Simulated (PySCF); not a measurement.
# Fr⁷¹⁺: ionisation energy

Fr⁷¹⁺ [Ne] 3s2 3p4 (3P) → Fr⁷²⁺ [Ne] 3s2 3p3 (4S), as a difference of total energies. All numbers are calculated (PySCF 2.14, the spin-free X2C one-electron Hamiltonian (Gaussian nucleus), in an even-tempered Gaussian basis (17 s from 22 bohr⁻², ratio 2.5; 13 p from 29 bohr⁻², ratio 2.5; 4 d from 110 bohr⁻², ratio 2.7; 4 f from 170 bohr⁻², ratio 2.7)). Correlated levels: outer shells: 1s2 frozen; virtual orbitals above 40 to 60 times the deepest correlated orbital energy dropped. The calculations carry no spin-orbit coupling.

```json
{"method": "UHF", "ionisation energy (eV)": "9022.0"}
{"method": "LDA", "ionisation energy (eV)": "9024.3"}
{"method": "PBE", "ionisation energy (eV)": "9026.5"}
{"method": "PBE0", "ionisation energy (eV)": "9025.9"}
{"method": "r2SCAN", "ionisation energy (eV)": "9025.7"}
{"method": "M06", "ionisation energy (eV)": "9024.4"}
{"method": "PBEsol", "ionisation energy (eV)": "9024.8"}
{"method": "MP2 (outer shells)", "ionisation energy (eV)": "9023.4"}
{"method": "SCS-MP2 (outer shells)", "ionisation energy (eV)": "9023.5"}
```

Spin-orbit coupling is strong in these open shells (close to jj coupling). The scalar numbers leave it out and a first-order estimate fails, so it can dominate the gap to the real levels.

The ground level that NIST lists for one species does not belong to the high-spin term computed here, so part of any gap is the choice of state.

Breit and QED terms and the two-electron picture change are absent.

For comparison: 8800 ± 60 eV (theoretical estimate listed by NIST; NIST Atomic Spectra Database, ionization energies).
